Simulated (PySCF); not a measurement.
Job file and geometry (Å, from PBE0-D3(BJ)/def2-SVP) of an NMR shielding run on SMILES C[Se](C)->[In]([CH3])([CH3])[CH3], C5H15InSe, PySCF, GIAO KT2/pcSseg-1 In:def2-TZVP NMR shielding, core potentials past Kr, else non-relativistic, gas phase; density fitting, a coarse starting grid and PySCF grid level 2 are the driver's defaults:

```
$ OMP_NUM_THREADS=1 python probes_run.py task.json out

{"job": {"kind": "nmr", "xc": "KT2", "basis": {"default": "pcSseg-1", "In": "def2-TZVP"}, "pop": false}, "charge": 0, "multiplicity": 1}
In    -0.500363     0.093309    -1.160813
Se    -0.537951     0.157777     1.752945
C      0.981502     1.318951     2.072319
C      0.370824    -1.539028     1.987541
H      1.798674     1.061593     1.386501
H      1.304833     1.234495     3.118148
H      0.647908     2.346049     1.872887
H      1.231999    -1.598320     1.309036
H      0.686190    -1.655586     3.032537
H     -0.350973    -2.324148     1.727403
C      1.677526     0.228407    -1.354371
H      1.963429     0.046305    -2.402940
H      2.201464    -0.522621    -0.741277
H      2.050085     1.228089    -1.081966
C     -1.698526     1.879289    -1.522320
H     -1.891264     1.995009    -2.600853
H     -1.184029     2.788455    -1.175248
H     -2.672098     1.811333    -1.013510
C     -1.429594    -1.883895    -1.269438
H     -1.798512    -2.076045    -2.289411
H     -2.295434    -1.949445    -0.591472
H     -0.719731    -2.685023    -1.012721
```

Task: Write the output of this run.

Result: 
```
coarse grid: 78400 points
cycle   1  E = -2802.9005987297  dE = -3.172e+01  |g| = 2.794e+00  |ddm| = 4.432e+01
cycle   2  E = -2742.1541816599  dE =  6.075e+01  |g| = 8.748e+00  |ddm| = 3.317e+01
cycle   3  E = -2803.7791955066  dE = -6.163e+01  |g| = 1.816e+00  |ddm| = 3.218e+01
cycle   4  E = -2804.5301265978  dE = -7.509e-01  |g| = 1.254e+00  |ddm| = 2.897e+00
cycle   5  E = -2804.8985263905  dE = -3.684e-01  |g| = 2.980e-01  |ddm| = 1.479e+00
cycle   6  E = -2804.9082810522  dE = -9.755e-03  |g| = 2.332e-01  |ddm| = 5.747e-01
cycle   7  E = -2804.9222563640  dE = -1.398e-02  |g| = 4.875e-02  |ddm| = 2.956e-01
cycle   8  E = -2804.9228516453  dE = -5.953e-04  |g| = 1.939e-02  |ddm| = 7.372e-02
cycle   9  E = -2804.9229494512  dE = -9.781e-05  |g| = 6.685e-03  |ddm| = 2.508e-02
cycle  10  E = -2804.9229592226  dE = -9.771e-06  |g| = 2.346e-03  |ddm| = 1.118e-02
final grid: 163744 points
cycle  11  E = -2804.9229385312  dE =  8.751e-07  |g| = 3.301e-03  |ddm| = 7.664e-03
cycle  12  E = -2804.9229353711  dE =  3.160e-06  |g| = 5.000e-03  |ddm| = 1.011e-02
cycle  13  E = -2804.9229404737  dE = -5.103e-06  |g| = 7.280e-04  |ddm| = 6.247e-03
cycle  14  E = -2804.9229406129  dE = -1.392e-07  |g| = 6.389e-05  |ddm| = 8.105e-04
cycle  15  E = -2804.9229406139  dE = -1.011e-09  |g| = 1.399e-05  |ddm| = 8.837e-05
cycle  16  E = -2804.9229406139  dE = -4.229e-11  |g| = 4.163e-06  |ddm| = 1.967e-05
converged SCF energy = -2804.9229406139

GIAO shielding tensors (ppm)
atom      isotropic    diamagn.    paramagn.     s11        s22        s33       span
  0 In         nan         nan         nan        nan        nan        nan        nan
  1 Se    1746.490    3008.625   -1262.135   1502.492   1637.418   2099.561    597.069
  2 C      166.353     251.683     -85.330    151.242    162.020    185.799     34.557
  3 C      165.795     252.263     -86.468    150.815    161.495    185.076     34.261
  4 H       29.135      33.349      -4.213     21.917     30.338     35.151     13.234
  5 H       29.237      29.368      -0.132     22.761     26.027     38.923     16.162
  6 H       29.511      31.370      -1.859     23.962     26.488     38.082     14.120
  7 H       29.167      33.644      -4.477     23.032     29.434     35.036     12.003
  8 H       29.209      29.540      -0.331     22.736     25.999     38.891     16.155
  9 H       29.413      31.911      -2.498     23.191     27.741     37.307     14.116
 10 C      194.701     254.184     -59.483    189.936    193.588    200.578     10.642
 11 H       31.463      29.447       2.017     25.998     27.907     40.486     14.488
 12 H       31.533      33.259      -1.726     25.934     30.383     38.281     12.347
 13 H       31.414      32.151      -0.737     26.272     29.039     38.929     12.658
 14 C      191.909     253.092     -61.184    185.895    193.712    196.119     10.224
 15 H       31.499      28.670       2.828     25.895     27.909     40.691     14.796
 16 H       31.378      32.123      -0.744     25.663     29.528     38.945     13.282
 17 H       31.318      31.245       0.073     25.733     29.019     39.203     13.470
 18 C      192.771     253.482     -60.711    187.158    194.282    196.872      9.713
 19 H       31.464      28.902       2.562     25.721     27.896     40.774     15.053
 20 H       31.549      32.013      -0.464     26.215     29.533     38.901     12.686
 21 H       31.406      32.610      -1.204     25.924     29.778     38.517     12.593
```

Task: Turn these shieldings into chemical shifts. Shifts are taken against calculated references (same method and geometry level): 77Se (1721.33 ppm) vs Me2Se; 13C (183.22 ppm) and 1H (31.18 ppm) against TMS.

Result: Averaging equivalent atoms: Se 1: -25; C 2/3: 17.1; C 10/14/18: -9.9; H 4/5/6/7/8/9: 1.90; H 11/12/13/15/16/17/19/20/21: -0.27 ppm. No reference was computed at this level for In. 

In is described by an effective core potential, so it has no shielding of its own here; spin–orbit effects on the atoms bonded to it, which can be large, are absent, and the values of these neighbours are rough. Relativistic effects, spin–orbit coupling among them, are left out; they matter for Se and for the light atoms bonded to it.

Size and cost of the density-fitted run: 251 basis functions, 94 s wall time on 1 thread of an Intel Xeon 6975P-C, shared host; peak memory 1.4 GiB.
